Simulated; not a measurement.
A set of 12 reactions (group exchange), with CCSD(T)/CBS values in kJ/mol:

```
                                                                      reaction      ΔE
                          `[F][SbH][SeH]` + `[AlH3]` → `[F][SbH][AlH2]` + H₂Se    30.3
                                             `BBCOC` + `C=N` → `COCBC=N` + BH₃   -12.1
`[F][Zn][CH2][SeH]` + `[BH2][AlH][OH]` → `[OH][AlH][BH][SeH]` + `[CH3][Zn][F]`  -169.6
                       `OC1(F)NB1[SiH3]` + `NCS` → `OC1(F)BN1` + `NC([SiH3])S`     3.5
                                       `C[Se]BCl` + `C#C` → `C#C[Se]C` + `BCl`   115.3
                 `FC(F)(Cl)C[SiH3]` + `CB(C)S` → `CB(S)C[SiH3]` + `CC(F)(F)Cl`   -20.8
                                     `CB(F)CCl` + SiH₄ → `CB([SiH3])CCl` + H–F   159.0
                                           `N=CCC=N` + `BN` → `N=CBN` + `CC=N`   -21.0
                          `COB([SiH3])Cl` + `OCF` → `OC(F)B([SiH3])Cl` + CH₃OH   161.3
                       `[GeH3][SiH]1CS1` + `BC` → `C[BH][GeH3]` + `C1[SiH2]S1`    28.7
                                     `FB1N[SiH2]1` + CH₄ → `CB1N[SiH2]1` + H–F   109.6
           `C[SiH](S)[SiH2][AlH2]` + `C#CN` → `C[SiH](N)S` + `C#C[SiH2][AlH2]`   -98.9
```

Program: an electronic-structure code. Geometries: PBE0-D4/def2-TZVP. ΔE: electronic, gas phase. CCSD(T)/CBS adds triple-zeta CCSD(T) − MP2 to the extrapolated MP2 energy (def2 sets, frozen cores). This one scheme is used for every species. Functionals use def2-TZVPP. B3LYP here is the variant with VWN-RPA as its local correlation; programs differ in this. Elements past krypton have def2 core potentials. For Ge, Sb, Se outer-core shells are correlated without core-valence functions, which leaves a few kJ/mol of doubt a bond. Scalar relativity is left out up to krypton. One conformer a species, not always the lowest. Close contacts that the SMILES don't draw, and that count in the energies: Cl···B 2.32 Å in `CB([SiH3])CCl`; Al···S 2.52 Å in `C[SiH](S)[SiH2][AlH2]`.

(1) Give the mean, mean absolute and largest difference (level minus CCSD(T)/CBS, kJ/mol) for: PBE-D4, B3LYP-D4, ωB97X-V, B2PLYP, PBE, B3LYP, HF/def2-TZVPP, MP2/def2-TZVPP, CCSD/def2-TZVPP, CCSD(T)/def2-TZVPP, HF/def2-QZVPP, MP2/def2-QZVPP, SCS-MP2/def2-QZVPP, HF/CBS(def2). (Estimate.)

The largest T1 diagnostic in the set is 0.016, for `[CH3][Zn][F]` (customary mark 0.02).

CCSD(T)/CBS is a level of theory with its own doubt, and the functionals carry their triple-zeta basis error, so these figures describe this set and don't rank the functionals.

Answers

(1) Computed: 
```csv
level,mean,mean absolute,largest
PBE-D4,3.7,9.2,47.9
B3LYP-D4,3.6,5.1,12.3
ωB97X-V,3.5,5.5,13.6
B2PLYP,2.9,4.8,19.0
PBE,4.5,8.9,41.3
B3LYP,4.8,7.1,25.3
HF/def2-TZVPP,5.3,15.1,49.4
MP2/def2-TZVPP,-0.6,3.4,5.9
CCSD/def2-TZVPP,0.9,4.3,12.2
CCSD(T)/def2-TZVPP,0.5,2.6,-6.3
HF/def2-QZVPP,5.4,15.8,49.6
MP2/def2-QZVPP,-0.8,3.5,-6.2
SCS-MP2/def2-QZVPP,0.2,5.7,-14.8
HF/CBS(def2),5.4,15.9,49.7
```

Wall times of runs on species here (2 to 14 atoms): PBE-D4/def2-TZVPP single point (47 runs), 0.2 to 5.5 s each; B3LYP-D4/def2-TZVPP single point (47 runs), 0.25 to 12 s each; wB97X-V/def2-TZVPP single point (47 runs), 0.4 to 17 s each; MP2/def2-QZVPP single point (32 runs), 4.3 to 52 s each; PBE0-D4/def2-TZVP relaxation (47 runs), 0.76 s to 2.5 min each; CCSD(T)/def2-TZVPP single point (45 runs), 0.25 s to 15 min each. They ran on 2 to 4 threads of various AMD EPYC, Arm Neoverse and Intel Xeon processors (where recorded). Some hosts were shared with other jobs. The program was a development build.
